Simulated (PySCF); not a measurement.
## TDDFT excited states: C6H10F2

C₆H₁₀F₂.
InChI=1S/C6H10F2/c1-3-4-6(8)5(2)7/h3-4H2,1-2H3/b6-5-

Level of theory: PySCF, TDDFT B3LYP/def2-SVPD, vertical, gas phase, core orbitals frozen in the response. The structure is a single GFN2-xTB conformer in the gas phase; no vibrational or solvent corrections. Torsions of this conformer, `[CH3:1][CH2:2][CH2:3]/[C:4]([F:5])=[C:6](\[CH3:7])[F:8]`: C1–C2–C3–C4 180°, C2–C3–C4–F5 -80°.

Problem. What does the calculation give for the low-lying excited states?

Solution. 

```tsv
state	E (eV)	E (kJ/mol)	λ (nm)	f	|μ| (D)	main configurations (H = HOMO, L = LUMO)
S1	5.95	574	208.3	0.0038	0.41	H→L (79%), H→L+1 (15%)
S2	6.50	627	190.6	0.034	1.18	H→L+2 (38%), H→L+3 (24%), H→L+1 (16%)
S3	6.79	655	182.6	0.024	0.97	H→L+3 (66%), H→L+2 (18%), H→L+1 (11%)
S4	7.03	678	176.4	0.044	1.28	H→L+4 (83%)
S5	7.18	692	172.8	0.321	3.44	H→L+1 (42%), H→L+2 (28%), H→L+4 (15%)
S6	7.35	709	168.7	0.044	1.25	H→L+5 (84%)
S7	7.77	749	159.6	0.031	1.03	H→L+6 (94%)
S8	8.06	777	153.9	0.010	0.57	H→L+7 (94%)
```

Triplets, Tamm–Dancoff:

```tsv
state	E (eV)	λ (nm)	main configurations (H = HOMO, L = LUMO)
T1	4.40	281.7	H→L+1 (71%), H→L (16%)
T2	5.76	215.3	H→L (54%), H→L+1 (21%), H→L+3 (12%)
T3	6.34	195.7	H→L+3 (39%), H→L (27%), H→L+2 (20%)
```

The lowest singlet lies at 5.95 eV (208 nm, ultraviolet) and is very weak; its leading configuration is HOMO→LUMO (79%). The strongest level in the table is S5 at 7.18 eV (173 nm, f = 0.321). Löwdin shares by element: HOMO carbon 58% or more, fluorine 23% (atoms not listed hold the other 19%); LUMO carbon 31% or more, hydrogen 9% or more (atoms not listed hold the other 59%). The oscillator strengths of these states sum to 0.512; summed over the whole spectrum of an exact calculation they would give the number of electrons, 64 (Thomas–Reiche–Kuhn). Of the 8 states listed, 7 reach f = 0.01 and none stays under 0.0005. The listed states span 2.11 eV, and the widest gap between neighbours is 0.55 eV (S1 to S2). The window holds the lowest 8 singlets.

On one thread, x86-64 server, on a shared host, this took 69 s.
